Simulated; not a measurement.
A rate constant, worked out

An elementary step of SiNH₃F₄, closed shell (SiF₄ ([F][Si]([F])([F])[F]) + NH₃ → SiNH₂F₃ ([NH2][Si]([F])([F])[F]) + HF; Si–F, H–N broken or loosened, Si–N, F–H formed or tightened). The start structure is the complex of the reactants, bound by 0.41 eV, and the electronic barrier above it is 1.662 eV by CCSD(T) at an estimated basis limit (MP2 extrapolated from triple and quadruple zeta, plus CCSD(T) − MP2 in triple zeta). Basis: def2-TZVPP and def2-QZVPP; cores frozen in the correlated methods. Extrapolation: Hartree–Fock as exp(−7.88 √X), correlation as X^−2.97. Harmonic wavenumbers at PBE0-D4/def2-TZVP, in cm⁻¹:

Start: 145, 162, 162, 280, 303, 303, 403, 403, 455, 721, 721, 725, 876, 966, 966, 1267, 1653, 1653, 3493, 3616, 3616.

Saddle: 704i, 127, 177, 262, 315, 343, 367, 387, 487, 710, 755, 838, 847, 895, 1008, 1055, 1423, 1566, 1848, 3543, 3625.

Work out the transition-state-theory rate constant at 600 K from these numbers alone (harmonic vibrations; rotation, path degeneracy and anharmonicity left out), and the Wigner tunnelling factor. Use 1 cm⁻¹ = 1.2398 × 10⁻⁴ eV and k_B = 8.617 × 10⁻⁵ eV/K.

Zero-point energies, half the sums: start 22889/2 cm⁻¹ = 1.4189 eV; saddle, real modes only, 20578/2 cm⁻¹ = 1.2757 eV.
Barrier with zero-point energy: 1.662 + 1.2757 − 1.4189 = 1.5188 eV.
k_BT = 0.05170 eV, so the barrier is 29.37 k_BT.
Vibrational partition functions from the zero-point level, ln q = −Σ ln(1 − exp(−hν/k_BT)): start 7.906, saddle 6.821.
k = (k_BT/h) exp(ln q‡ − ln q) exp(−E0/k_BT), with log₁₀(k_BT/h in s⁻¹) = 13.10: log₁₀ k = 13.10 + (-1.085 − 29.37)/2.3026 = -0.13, so k ≈ 7 × 10^(-1) s⁻¹.
Wigner factor: 1 + (hν‡/k_BT)²/24 = 1 + (1.69)²/24 = 1.12. A change of 1 kcal/mol (0.043 eV) in the barrier would change k by a factor of 2.3 at this temperature.

No T1 diagnostic of these runs exceeds 0.012.

The step is the kind of exchange with an N–H group that builds nitride films in atomic layer and chemical vapour deposition.

Labels in which every atom is bracketed show which atoms are joined, not bond orders.

For scale, one of the runs: CCSD(T)/def2-TZVPP, 239 basis functions, launched by `dft run in.yaml --threads 8 --pin off --events-out ev --progress --plain --max-ram 19148MiB`. The run took 2.2 min on 8 CPU threads of an Arm Neoverse V2 (shared host), with 5.1 GiB of host memory at its peak.
